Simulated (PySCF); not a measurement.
Gas-phase equilibrium of 1 mol NF3, 0.38 mol H2O at 800 K and 0.00133 bar, among 26 species (NH, O2, F2, N2, O, NO, F, HO2, HOF, H2O, H, FO, H2O2, O3, HF, H2, N2H2, NH2OH, N, N2O, NH3, F2O, NO2, NF3, NH2, OH). Only gases are allowed; each row takes one source of thermochemistry for all species, and Cantera finds the minimum.

Computed with PySCF (xtb for GFN2) and rigid-rotor harmonic-oscillator thermochemistry at 1 bar. The comparison is the NASA 1993 polynomial table, which mixes measured and estimated data. After a fit of one offset per element over all species, the range-separated, M06-2X, PBE0/def2-QZVP and CCSD(T)/def2-TZVPP enthalpies, where run, lie to one side of the table for NF3 (-20 kJ/mol): a fault of the table's entry, another state or a shared error of the levels is possible; this was not checked at source. † marks an energy on the PBE0/def2-TZVP geometry and frequencies; other levels use their own. MP2 and CCSD(T) freeze the core. 6-31G* has spherical d functions here. Open shells (unrestricted) among the columns below: O2 (multiplicity 3), O (multiplicity 3, electronic degeneracy 9), F (multiplicity 2, electronic degeneracy 6), NO2 (multiplicity 2); the rest are closed-shell singlets. GFN2 has no spin-polarisation term. Spin-orbit splitting is ignored; it lowers the true energy and changes the entropy of O, F. MP2 isn't extrapolated to the basis-set limit. CCSD(T) isn't extrapolated to the basis-set limit. The harmonic model lacks anharmonicity and excited electronic states, which grow with temperature; levels with a mode under 35 cm⁻¹ are left out.

Molecules larger than those listed are left out. Also missing: (HF)n, which can matter at low temperature or high pressure. Table species left out: FO2, HNO, HNO2, HNO3, H2F2, H3F3, H4F4, NF, NF2, NO3, N2H4.

Mole fractions:

```csv
thermochemistry,x F,x HF,x F2,x NF3,x N2,x N2O,x O,x O2,x NO2
table,0.13,0.28,0.34,0.0023,0.18,1.0e-12,<1e-12,0.069,3.6e-9
CCSD(T)/def2-SVP†,0.60,0.21,0.0058,1.4e-7,0.14,<1e-12,2.6e-11,0.052,2.7e-10
GFN2-xTB,0.0028,0.36,0.33,0.14,1.4e-11,0.17,<1e-12,<1e-12,0.0071
HF/6-31G*,0.58,0.20,<1e-12,<1e-12,0.13,<1e-12,0.097,0.00031,<1e-12
MP2/def2-TZVPP†,0.12,0.28,0.35,0.0045,0.18,2.7e-11,<1e-12,0.070,1.5e-8
r2SCAN/def2-TZVP†,0.067,0.38,0.062,0.31,0.095,1.1e-10,<1e-12,0.094,1.6e-7
ωB97M-V/def2-TZVP†,0.17,0.29,0.23,0.078,0.15,<1e-12,<1e-12,0.073,1.3e-9
```
The most sensitive of these is F2: it spans a factor of 10^11.5 over these rows; at this temperature one factor of ten is RT ln 10 = 15 kJ/mol.
